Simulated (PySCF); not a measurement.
# Identify the compound

An unknown has the formula C8H11NSi. Its calculated NMR data are:

¹H NMR (300 MHz, computed): δ 8.73 (d, 1H), 7.91 (m, 1H), 7.79 (m, 1H), 7.71 (q, 1H), 7.19 (m, 1H), 4.52 (s, 3H), 2.39 (d, 3H).

¹³C{¹H} NMR (computed): δ 164.3, 152.7, 151.3, 144.9, 142.3, 125.9, 120.2, 23.5.

Computational details: coordinates at the GFN2-xTB level, σ from GIAO-PBE0/pcSseg-1, in PySCF (a single conformation, one averaged value for each set of equivalent atoms, no relativistic terms, isolated molecule).

References, each an isolated molecule treated in the same way: TMS for ¹H (σref 31.72), ¹³C (σref 186.93).

Propose a structure and justify it.

Results:


Rings plus π bonds: 5 (1 ring in the answer). 8 carbon signals for 8 carbons: no two carbons are equivalent. Carbon types of the structure: 2 × C, 5 × CH, 1 × CH3, leaving 3 H on heteroatoms. δC 164.3: substituted aromatic carbon next to a ring nitrogen. δC 152.7: aromatic CH next to a ring nitrogen; the adjacent pyridine-type nitrogen withdraws density from it. δC 151.3: alkene CH; an sp2 carbon of a C=C bond. δC 144.9: fully substituted alkene carbon; the olefinic region. δC 142.3, 125.9, 120.2: aromatic CH. δH 8.73: hydrogen on an aromatic CH next to a ring nitrogen; ring current plus the neighbouring ring nitrogen. δH 7.71: hydrogen on an alkene CH; a vinylic proton, deshielded by the sp2 carbon and the C=C anisotropy.

Structure: SMILES n1c(/C(=C/C)[SiH3])cccc1.

The shifts were computed for this structure.

Shifts are as computed. Against solution values, carbons near 30 ppm lie about +3 ppm off and those near 130 ppm about +5 ppm. Of 1211 compounds with measured shifts, 218 miss one by over three times the rms of a fit or turn the order of signals round; such compounds aren't used in these exercises. Multiplicities follow the n + 1 count of equivalent neighbours, as no J values were calculated; m marks all less simple cases, F and P coupling included.

Timing: the PBE0/pcSseg-1 NMR shielding run behind this (21 atoms in its input) took 3.4 min of wall time on one thread of Intel Xeon at 2.5 GHz, with a peak memory of 0.97 GiB. The host was shared with other jobs, which can slow a run.
